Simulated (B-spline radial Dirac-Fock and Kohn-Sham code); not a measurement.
Relativistic shifts of the levels of Cm¹⁶⁺

System: Cm¹⁶⁺, [Xe] 4f14 5d10 6s2.

Both columns are ΔSCF binding energies of the configuration average from a radial B-spline solver: non-relativistic Hartree-Fock with a point nucleus, and Dirac-Fock with a finite nucleus and the Coulomb interaction alone, averaged over the two j levels with weights 2j+1.

```
shell  Hartree-Fock (eV)  Dirac-Fock (eV)  shift (eV)  shift (%)
   1s           110692.7         129411.0   +18718.26     +16.91
   2s            19773.6          24979.5    +5205.94     +26.33
   2p            19141.7          20942.0    +1800.27      +9.40
   3s             5350.3           6698.6    +1348.22     +25.20
   3p             5039.4           5557.4     +518.05     +10.28
   3d             4464.9           4432.4      -32.48      -0.73
   4s             1646.9           2020.4     +373.47     +22.68
   4p             1499.8           1637.1     +137.26      +9.15
   4d             1227.7           1214.3      -13.37      -1.09
   4f              847.5            800.8      -46.69      -5.51
   5s              602.9            700.9      +98.06     +16.27
   5p              539.6            571.9      +32.30      +5.99
   5d              425.8            419.4       -6.36      -1.49
   6s              280.1            311.7      +31.59     +11.28
```

Relativity binds 1s, 2s, 2p, 3s, 3p, 4s, 4p, 5s, 5p, 6s more strongly, among those listed most of all 2s in relative terms, and 3d, 4d, 4f, 5d more weakly, because the contracted s and p shells screen the nucleus better.

Values without a named source are computed, but for edge energies of neutral atoms, which are taken from tables.
